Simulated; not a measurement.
Results of a calculation; reference values are marked as such.
All-electron atom: the thulium ion Tm+ in [Kr] 4d10 4f14 5s2 5p5 6s1 (not the ground configuration).

Level of theory: scalar-relativistic Kohn-Sham, XLYP, spin-polarised, spherical densities, finite nucleus; open shells are filled with parallel spins first (spin-orbit coupling, left out, can overturn this in heavy ions); Fermi nuclear charge, rms radius 5.2256 fm (a radial shooting solver on a logarithmic mesh with Libxc functionals).

Energy parts (Ry):
total: -27133.1969
kinetic: 29486.4918
electron-nucleus: -66659.9039
Hartree: 10613.9052
exchange-correlation: -573.6901

Orbitals (lengths in bohr, moments of r in powers of bohr; <r^-3> diverges for s and p1/2):
orbital  occ.  eigenvalue (Ry)  <r^-3>   <1/r>       <r^4>
1s up       1        -4357.810       -   79.07   8.077e-07
1s down     1        -4357.804       -   79.07   8.077e-07
2s up       1        -735.5102       -   18.42   0.0001248
2s down     1        -735.5071       -   18.42   0.0001248
2p up       3        -649.5610   15140   16.97  0.00009534
2p down     3        -649.5562   15140   16.97  0.00009534
3s up       1        -165.4540       -   6.801    0.004691
3s down     1        -165.4521       -   6.801    0.004691
3p up       3        -139.4200    3282   6.343    0.004967
3p down     3        -139.4175    3282   6.343    0.004967
3d up       5        -107.2532   433.6   6.011    0.003884
3d down     5        -107.2503   433.6   6.011    0.003884
4s up       1        -32.78356       -   2.871      0.1145
4s down     1        -32.77933       -   2.870      0.1145
4p up       3        -24.23749   740.3   2.621      0.1525
4p down     3        -24.23272   740.4   2.622      0.1523
4d up       5        -12.88635   81.93   2.312      0.2401
4d down     5        -12.87905   82.00   2.313      0.2391
4f up       7         -0.56634   10.83   1.637       5.019
4f down     7         -0.54206   10.96   1.648       4.780
5s up       1         -4.39818       -   1.069       4.495
5s down     1         -4.33665       -   1.071       4.487
5p up       3         -2.47534   88.04  0.8793       10.06
5p down     2         -2.41027   88.20  0.8794       10.14
5d up       0         -0.51678   2.781  0.4716       172.6
5d down     0         -0.46859   2.597  0.4583       199.9
6s up       1         -0.70603       -  0.3552       298.6
6s down     0         -0.67155       -  0.3495       315.0
6p up       0         -0.42413   7.636  0.2705       889.8
6p down     0         -0.39884   7.314  0.2669       919.4

The highest occupied level is 4f down at -7.375 eV. The configuration is held as typed, so some empty levels lie below it. Summed over all electrons, <r^2> = 51.98 bohr^2, which gives a Langevin (diamagnetic) susceptibility term of -41.2 x 10^-6 cm^3/mol. The density falls to 0.001 e/bohr^3 at r = 4.39 bohr. The electron density at the nucleus is 1.003e+06 e/bohr^3 (large components only). The spin density at the nucleus is 44.76 e/bohr^3 (1s -0.51, 2s 0.24, 3s 0.49, 4s 0.20, 5s -2.44, 6s 46.79). Spin moment in Bohr magnetons: 2.

Cost: the calculation behind this took 0.51 s of wall time on one thread (processor not recorded).
